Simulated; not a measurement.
Input (BLYP/def2-TZVPD):

Input:
```yaml
crystal:
  periodic: [false, false, false]
  atoms:
    - {symbol: C, position_ang: [2.94745426, 0.55237194, -0.42420788]}
    - {symbol: C, position_ang: [2.21987147, -0.74390888, -0.02858675]}
    - {symbol: C, position_ang: [1.14705362, -0.53889055, 0.98349243]}
    - {symbol: C, position_ang: [-0.29165883, -0.74352012, 0.67225388]}
    - {symbol: C, position_ang: [-0.88664115, 0.36172445, -0.24246212]}
    - {symbol: C, position_ang: [-2.31864018, 0.10240025, -0.58679624]}
    - {symbol: C, position_ang: [-3.33909101, 0.88293667, -0.25454617]}
    - {symbol: H, position_ang: [2.25563728, 1.26881653, -0.87031553]}
    - {symbol: H, position_ang: [3.39698505, 1.02612528, 0.45074351]}
    - {symbol: H, position_ang: [3.74352067, 0.35113625, -1.14451972]}
    - {symbol: H, position_ang: [1.79808552, -1.21115785, -0.92382553]}
    - {symbol: H, position_ang: [2.96914097, -1.44842710, 0.35726351]}
    - {symbol: H, position_ang: [1.42240168, -0.09539735, 1.93422302]}
    - {symbol: H, position_ang: [-0.88339309, -0.78337441, 1.58938457]}
    - {symbol: H, position_ang: [-0.43191462, -1.70599509, 0.16309875]}
    - {symbol: H, position_ang: [-0.78734773, 1.33169742, 0.25010447]}
    - {symbol: H, position_ang: [-0.29071485, 0.40584312, -1.15996530]}
    - {symbol: H, position_ang: [-2.51488545, -0.81632211, -1.13528879]}
    - {symbol: H, position_ang: [-3.18966879, 1.80518136, 0.29617450]}
    - {symbol: H, position_ang: [-4.35793551, 0.63319144, -0.52196025]}
basis:
  gaussian:
    orbitals: def2-TZVPD
hamiltonian:
  xc: {name: BLYP}
magnetization: {spin_polarized: true, initial_magnetization: 1}
output: {forces: true}
```

Output:

```
Functional definition: BLYP
integrals: 0.43 GiB planned
1881 factors; their error is unknown
0.54 GiB of the device are held for the grids
2.59 GiB of device memory are held for the factors and their scratch space
mean field: 3.51 GiB planned
mean field evaluation 1: about -7440.8511 eV, gradient 7.4e1 eV
mean field evaluation 2: about -7372.3325 eV, gradient 1.3e2 eV
mean field evaluation 4: about -7465.7390 eV, gradient 2.0e1 eV
mean field evaluation 8: about -7467.6683 eV, gradient 3.5e-1 eV
mean field evaluation 16: about -7467.5665 eV, gradient 4.0e-3 eV
mean field -7467.56652822 eV, -274.4280082136 hartree, gradient 8.3e-5 eV, S^2 0.753185; 0 other end points of the search recorded, 0 dependent functions left out
the calculation of the forces begins
reference -7467.56702180 eV, -274.4280263525 hartree; 28, 27 occupied and 348, 349 virtual orbitals, 1881 factors
Total energy: -7467.56702180 eV, -274.4280263525 hartree
Atom 0 at     2.947454     0.552372    -0.424208 Å, force     0.086055     0.084984    -0.033443 eV/Å
Atom 1 at     2.219871    -0.743909    -0.028587 Å, force    -0.049558    -0.058792     0.038531 eV/Å
Atom 2 at     1.147054    -0.538891     0.983492 Å, force     0.001133    -0.065232     0.028652 eV/Å
Atom 3 at    -0.291659    -0.743520     0.672254 Å, force     0.103222    -0.093119     0.134331 eV/Å
Atom 4 at    -0.886641     0.361724    -0.242462 Å, force    -0.083064     0.082132    -0.095431 eV/Å
Atom 5 at    -2.318640     0.102400    -0.586796 Å, force     0.220026    -0.176156    -0.120461 eV/Å
Atom 6 at    -3.339091     0.882937    -0.254546 Å, force    -0.329010     0.215188     0.084612 eV/Å
Atom 7 at     2.255637     1.268817    -0.870316 Å, force    -0.109430     0.153896    -0.094855 eV/Å
Atom 8 at     3.396985     1.026125     0.450744 Å, force     0.102336     0.107757     0.162736 eV/Å
Atom 9 at     3.743521     0.351136    -1.144520 Å, force     0.175354    -0.030825    -0.153452 eV/Å
Atom 10 at     1.798086    -1.211158    -0.923826 Å, force    -0.063728    -0.113991    -0.185090 eV/Å
Atom 11 at     2.969141    -1.448427     0.357264 Å, force     0.179833    -0.156520     0.073462 eV/Å
Atom 12 at     1.422402    -0.095397     1.934223 Å, force     0.061580     0.086497     0.219968 eV/Å
Atom 13 at    -0.883393    -0.783374     1.589385 Å, force    -0.124677    -0.015649     0.196061 eV/Å
Atom 14 at    -0.431915    -1.705995     0.163099 Å, force    -0.042024    -0.207431    -0.107991 eV/Å
Atom 15 at    -0.787348     1.331697     0.250104 Å, force     0.021259     0.205726     0.096397 eV/Å
Atom 16 at    -0.290715     0.405843    -1.159965 Å, force     0.114495     0.014291    -0.188162 eV/Å
Atom 17 at    -2.514885    -0.816322    -1.135289 Å, force    -0.040989    -0.200415    -0.123847 eV/Å
Atom 18 at    -3.189669     1.805181     0.296175 Å, force     0.004653     0.204059     0.115674 eV/Å
Atom 19 at    -4.357936     0.633191    -0.521960 Å, force    -0.227465    -0.036400    -0.047693 eV/Å
Dipole moment:     0.081149    -0.020773    -0.031085 e Å
```

It need not be the lowest isomer of its formula.
